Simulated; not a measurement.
Al(OH)3(NH3) (AlH₆NO₃), SMILES N.[Al]([OH])([OH])[OH] (of its parts, which are bonded in the computed structure), neutral, multiplicity 1.

Geometry optimised at B3LYP-D3(BJ)/def2-SVP. The structure was generated by enumeration; whether it is a known compound was not checked. The values are those of a single conformer.

Two levels are set side by side: PBE/def2-SVPD and CAM-B3LYP/def2-SVPD. Energy differences of separate SCF runs at the same geometry; the states with an electron removed or added have multiplicity 2 and 2. Differences are taken from unrounded values.

| quantity | CAM-B3LYP |
|---|---|
| vertical ionisation energy (eV) | 10.40 |
| vertical singlet–triplet gap (eV) | 6.90 |

**Question.** What does PBE give, and how far is it from CAM-B3LYP? (The exact figures need the calculation; the answer reports its results.)

**Answer.** 
| quantity | PBE | PBE minus CAM-B3LYP |
|---|---|---|
| vertical ionisation energy (eV) | 9.33 | -1.07 |
| vertical singlet–triplet gap (eV) | 5.55 | -1.36 |
